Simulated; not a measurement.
mer-VBr3(THF)3 (C₁₂H₂₄Br₃O₃V). Total charge 0; triplet. Geometry PBE-D4/def2-SVP.

```xyz
43

Br    2.395   -0.520   -0.585
Br   -2.315   -0.093    0.984
Br    0.330   -2.601    1.695
C    -0.456    2.498   -0.224
C    -0.206    3.469   -1.374
C    -0.579    2.619   -2.598
C    -0.016    1.254   -2.219
C    -1.931   -2.157   -1.525
C    -1.859   -3.204   -2.627
C    -0.559   -3.932   -2.267
C     0.355   -2.786   -1.848
C     2.095    0.879    2.356
C     2.083    1.460    3.763
C     0.979    0.626    4.424
C    -0.067    0.530    3.319
O    -0.149    1.191   -0.775
O    -0.543   -1.757   -1.305
O     0.693    0.593    2.063
V     0.074   -0.574    0.374
H     0.192    2.653    0.661
H    -1.515    2.478    0.114
H    -0.808    4.394   -1.280
H     0.865    3.758   -1.416
H    -1.682    2.569   -2.711
H    -0.152    3.001   -3.546
H    -0.563    0.392   -2.647
H     1.064    1.140   -2.461
H    -2.508   -1.245   -1.772
H    -2.333   -2.572   -0.577
H    -2.750   -3.862   -2.632
H    -1.780   -2.725   -3.626
H    -0.728   -4.615   -1.409
H    -0.132   -4.523   -3.100
H     1.082   -3.054   -1.060
H     0.901   -2.330   -2.699
H     2.472    1.556    1.566
H     2.668   -0.070    2.299
H     3.068    1.365    4.259
H     1.808    2.536    3.746
H     1.361   -0.386    4.673
H     0.569    1.078    5.348
H    -0.641   -0.415    3.323
H    -0.779    1.381    3.316
```

Single mean-field runs in def2-SVP, def2-TZVP are fitted with def2-universal-jkfit.

**Question.** Estimate the α-spin orbital energies around the gap (eV) with HF/STO-3G, PBE-D4/def2-SVP, BLYP-D4/def2-TZVP, r2SCAN-D4/def2-TZVP, PBE0-D4/def2-TZVP.

**Answer.** 
| orbital | HF/STO-3G | PBE-D4/def2-SVP | BLYP-D4/def2-TZVP | r2SCAN-D4/def2-TZVP | PBE0-D4/def2-TZVP |
| --- | --- | --- | --- | --- | --- |
| HOMO−13 | -11.02 | -7.29 | -7.22 | -7.81 | -8.80 |
| HOMO−12 | -10.78 | -6.98 | -6.99 | -7.49 | -8.66 |
| HOMO−11 | -10.73 | -6.96 | -6.93 | -7.45 | -8.61 |
| HOMO−10 | -9.45 | -6.74 | -6.77 | -7.26 | -8.50 |
| HOMO−9 | -9.16 | -6.48 | -6.52 | -6.99 | -8.32 |
| HOMO−8 | -8.32 | -6.47 | -6.45 | -6.97 | -8.02 |
| HOMO−7 | -7.37 | -5.98 | -5.99 | -6.60 | -7.95 |
| HOMO−6 | -7.31 | -5.98 | -5.98 | -6.50 | -7.59 |
| HOMO−5 | -6.46 | -5.88 | -5.88 | -6.40 | -7.40 |
| HOMO−4 | -6.32 | -5.57 | -5.59 | -6.10 | -7.06 |
| HOMO−3 | -6.08 | -5.55 | -5.58 | -6.08 | -6.96 |
| HOMO−2 | -5.90 | -5.24 | -5.26 | -5.75 | -6.59 |
| HOMO−1 | -5.79 | -4.03 | -4.05 | -4.87 | -6.50 |
| HOMO | -5.70 | -4.00 | -4.02 | -4.86 | -6.37 |
| LUMO | 7.80 | -3.51 | -3.47 | -3.75 | -2.73 |
| LUMO+1 | 8.61 | -2.05 | -2.05 | -2.36 | -1.47 |
| LUMO+2 | 9.40 | -1.72 | -1.66 | -1.56 | -0.73 |
| LUMO+3 | 10.97 | 0.01 | -0.26 | 0.26 | 0.46 |
| LUMO+4 | 11.51 | 0.55 | 0.12 | 0.71 | 0.89 |
| LUMO+5 | 12.66 | 0.91 | 0.39 | 1.08 | 1.19 |
| β HOMO | -5.78 | -5.27 | -5.29 | -5.80 | -6.65 |
| β LUMO | 9.58 | -2.48 | -2.57 | -2.50 | -1.55 |

Timing: 5 timed runs behind this (inputs of 43 atoms) took 2 to 14 s of wall time each (median 7 s), on one NVIDIA H100 GPU, with 4 threads of AMD EPYC 7R13. Among them: PBE-D4/def2-SVP single point, 4.7 s; BLYP-D4/def2-TZVP single point, 7 s; r2SCAN-D4/def2-TZVP single point, 9.5 s; PBE0-D4/def2-TZVP single point, 14 s. Launch command: `dft run in.yaml --threads 4 --pin off --events-out ev --progress --plain --max-ram 46080MiB --backend cuda --devices 0, --max-vram 37GiB`. Each time covers all that its run computed. The hosts and some GPUs were shared, and the program was a development build.
